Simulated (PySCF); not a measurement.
Geometry (Å), atoms numbered from 1 in this order:
```xyz
28

Ru    0.650    0.936    0.437
C     0.391    1.999    2.437
C     1.483    1.106    2.548
C     0.994   -0.226    2.338
C    -0.411   -0.146    2.119
C    -0.784    1.226    2.154
H     0.433    3.082    2.544
H     2.516    1.381    2.755
H     1.584   -1.140    2.381
H    -1.084   -0.987    1.964
H    -1.793    1.617    2.032
C     2.181    0.622   -0.548
O     3.148    0.418   -1.137
C     0.070    2.187   -0.793
O    -0.309    2.975   -1.542
Si   -0.379   -0.660   -1.060
C     0.078   -0.427   -2.881
C     0.131   -2.422   -0.592
C    -2.266   -0.529   -0.957
H    -0.430   -1.188   -3.496
H     1.162   -0.529   -3.046
H    -0.228    0.564   -3.251
H     1.221   -2.550   -0.692
H    -0.145   -2.683    0.441
H    -0.355   -3.150   -1.264
H    -2.646   -0.700    0.062
H    -2.602    0.471   -1.275
H    -2.739   -1.270   -1.622
```

Geometry: PBE0-D3(BJ)/def2-SVP; GIAO shifts from PySCF 2.14, gas phase, scalar relativity only through the core potential, averaged over equivalent atoms.

At B3LYP/pcSseg-1 (def2-TZVP on Ru) (338 basis functions):
| atoms | δ (ppm) |
| --- | --- |
| C12/C14 | 225.0 |
| C2/C3/C4/C5/C6 | 91.3 |
| C17/C18/C19 | 8.1 |
| H7/H8/H9/H10/H11 | 4.90 |
| H20/H21/H22/H23/H24/H25/H26/H27/H28 | 0.31 |
| O13/O15 | 400.3 |
| Si16 | 49.0 |

References, each an isolated molecule treated in the same way: ¹³C (σ = 179.24 ppm) and ¹H (σ = 31.38 ppm) and ²⁹Si (σ = 337.86 ppm) vs TMS; ¹⁷O (σ = 334.04 ppm) against H2O.

Estimate the result of repeating the calculation with PBE0/pcSseg-1 (def2-TZVP on Ru).

## Answers


| atoms | δ at PBE0/pcSseg-1 (def2-TZVP on Ru) | change |
| --- | --- | --- |
| C12/C14 | 224.3 | -0.7 |
| C2/C3/C4/C5/C6 | 90.5 | -0.8 |
| C17/C18/C19 | 7.9 | -0.2 |
| H7/H8/H9/H10/H11 | 4.96 | +0.06 |
| H20/H21/H22/H23/H24/H25/H26/H27/H28 | 0.31 | +0.00 |
| O13/O15 | 398.7 | -1.6 |
| Si16 | 42.2 | -6.8 |

Scale: TMS for ¹³C (σ = 184.41 ppm) and ¹H (σ = 31.27 ppm) and ²⁹Si (σ = 351.99 ppm); ¹⁷O (σ = 334.56 ppm) against H2O (reference shieldings calculated alike).

The largest change is at Si16 (silicon bonded to 3 C, Ru). Cost: 338 basis functions. The order of the carbon signals is the same at both levels.

Ru is described by an effective core potential, so it has no shielding of its own here; spin–orbit effects on the atoms bonded to it, which can be large, are absent, and the values of these neighbours are rough. The averaged C atoms aren't alike in the static structure (σ from 76 to 96 ppm); the average presumes fast exchange among these sites. Unscaled 17O shifts of doubly bonded oxygen tend to come out too high, by tens of ppm or more. Experimental scales use liquid or dissolved standards, which lie at an offset from isolated H2O (liquid H2O: subtract about 36 ppm).

Wall times with 28 atoms in the input: B3LYP/pcSseg-1 Ru:def2-TZVP NMR shielding, 2.3 min; PBE0/pcSseg-1 Ru:def2-TZVP NMR shielding, 3.2 min. They ran on 2 threads of Intel Xeon Platinum 8259CL. The times give a sense of scale, and aren't a controlled comparison. The hosts were shared with other jobs, which can slow a run.
